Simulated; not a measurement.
Reaction (silylene loss): `C=C1[Se][SiH]1[SiH3]` → `C=C1[SiH2][Se]1` + `[SiH2]`

Isolated molecules relaxed with PBE0-D4/def2-TZVP; ΔE leaves out vibrations. CBS: MP2 limit from def2 TZ/QZ plus the TZ coupled-cluster correction, frozen cores. This one scheme is used for every species. DFT in def2-TZVPP. B3LYP here is the variant with VWN-RPA as its local correlation; programs differ in this. For Se outer-core shells are correlated without core-valence functions, which leaves a few kJ/mol of doubt a bond. Scalar relativity is left out up to krypton.

```
             level  ΔE (kJ/mol)  difference from CCSD(T)/CBS
           PBE0-D4        267.1                         19.8
          B3LYP-D4        244.6                         -2.7
           ωB97X-V        256.5                          9.2
           ωB97M-V        237.7                         -9.6
            r2SCAN        268.0                         20.7
     HF/def2-TZVPP        218.1                        -29.2
CCSD(T)/def2-TZVPP        240.4                         -6.9
    MP2/def2-QZVPP        261.3                         14.0
SCS-MP2/def2-QZVPP        247.6                          0.3
      HF/CBS(def2)        218.2                        -29.1
       CCSD(T)/CBS        247.3                            0
```

Largest T1 diagnostic among the species: 0.014.

In def2-TZVPP, CCSD(T) changes the Hartree–Fock value by +22.3 kJ/mol (the triples alone add +6.4 kJ/mol) and MP2 changes it by +39.2 kJ/mol. From PBE to PBE0 (25 % exact exchange), in def2-TZVPP and without D4, ΔE moves by +5.7 kJ/mol. The D4 term adds +14.9 kJ/mol with B3LYP and +8.4 kJ/mol with PBE0; it sums over pairs of atoms, weighted by their polarisabilities, and B3LYP, whose exchange is more repulsive, gets the larger term.

CCSD(T)/CBS has its own doubt, a few kJ/mol and more with outer-core shells, so smaller differences from it don't rank the levels.

Wall-clock times of runs on species here (3 to 11 atoms): CCSD(T)/def2-QZVPP single point, 2.1 s on 2 threads; B3LYP-D4/def2-TZVPP single point (3 runs), 0.3 to 8.5 s each on 2 to 4 threads; wB97X-V/def2-TZVPP single point (3 runs), 0.7 to 14 s each on 2 to 4 threads; wB97M-V/def2-TZVPP single point (3 runs), 0.85 to 21 s each on 2 to 4 threads; PBE0-D4/def2-TZVP relaxation (3 runs), 1.3 to 60 s each on 2 to 4 threads; CCSD(T)/def2-TZVPP single point (3 runs), 0.35 s to 5.4 min each on 2 to 4 threads. They ran on Arm Neoverse V1 or Arm Neoverse V2 (where recorded). Some hosts were shared, and the program was a development build.
